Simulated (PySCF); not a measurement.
Excitation energy of Rn by level of theory

Rn [Rn] (1S) → Rn [Xe] 4f14 5d10 6s1 6p6 7s1 (3S), as a difference of total energies. All numbers are calculated (PySCF 2.14, scalar relativity through the core potential, in aug-cc-pVQZ-PP with ECP60MDF). Correlated levels: valence: 5s2 5p6 5d10 frozen. The calculations carry no spin-orbit coupling.

```tsv
method	excitation energy (eV)
UHF	24.486
LDA	22.500
PBE	22.302
PBE0	23.082
r2SCAN	22.970
r2SCAN0	23.497
M06-L	22.937
MN15	23.501
PBEsol	22.422
MP2 (valence)	22.377
SCS-MP2 (valence)	22.049
```

Q: How much does correlation contribute at MP2 (valence)?

A: 22.377 − (24.486) = -2.109 eV, measured against UHF.

The upper state lies above the first ionisation limit, where it may autoionise and the basis confines it. A Rydberg-like electron needs more diffuse functions than a valence basis has.

The promoted electron is Rydberg-like, and one or two diffuse shells describe it only roughly, which tends to raise the upper state.
